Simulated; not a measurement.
Ac, 89 electrons, occupied as [Rn] 6d1 7s2. All-electron calculation, Dirac Kohn-Sham, PBE, spin-unpolarised, spherical densities, point nucleus; open shells fill j = l - 1/2 first. Program: a radial shooting solver on a logarithmic mesh with Libxc functionals.

Unscreened Slater integrals over Kohn-Sham orbitals (eV). Large and small components are both included. Empty in this configuration: 6d5/2.

| integral | value |
|---|---|
| F0(6d3/2,6d3/2) | 7.1469 |
| F2(6d3/2,6d3/2) | 3.6308 |
| F0(6d3/2,7s1/2) | 6.1676 |
| G2(6d3/2,7s1/2) | 2.4461 |
| F0(6d3/2,6p3/2) | 8.6551 |
| F2(6d3/2,6p3/2) | 3.8760 |
| G1(6d3/2,6p3/2) | 4.1828 |
| G3(6d3/2,6p3/2) | 2.5877 |
| F0(6d3/2,6p1/2) | 8.8753 |
| G1(6d3/2,6p1/2) | 3.2700 |
| F0(6d3/2,6d5/2) | 6.9324 |
| F2(6d3/2,6d5/2) | 3.5063 |
| G2(6d3/2,6d5/2) | 3.4992 |
| G4(6d3/2,6d5/2) | 2.2747 |
| F0(7s1/2,7s1/2) | 5.6324 |
| F0(7s1/2,6p3/2) | 6.9120 |
| G1(7s1/2,6p3/2) | 0.76304 |
| F0(7s1/2,6p1/2) | 7.0100 |
| G1(7s1/2,6p1/2) | 0.46721 |
| F0(7s1/2,6d5/2) | 6.0421 |
| G2(7s1/2,6d5/2) | 2.5531 |
| F0(6p3/2,6p3/2) | 11.951 |
| F2(6p3/2,6p3/2) | 6.5162 |
| F0(6p3/2,6p1/2) | 12.645 |
| G2(6p3/2,6p1/2) | 6.5747 |
| F0(6p3/2,6d5/2) | 8.2746 |
| F2(6p3/2,6d5/2) | 3.5535 |
| G1(6p3/2,6d5/2) | 3.6487 |
| G3(6p3/2,6d5/2) | 2.2623 |
| F0(6p1/2,6p1/2) | 13.529 |
| F0(6p1/2,6d5/2) | 8.4623 |
| G3(6p1/2,6d5/2) | 1.7479 |
| F0(6d5/2,6d5/2) | 6.7364 |
| F2(6d5/2,6d5/2) | 3.4061 |
| F4(6d5/2,6d5/2) | 2.2107 |

The calculation behind this took 0.23 s of wall time on one thread (processor not recorded).
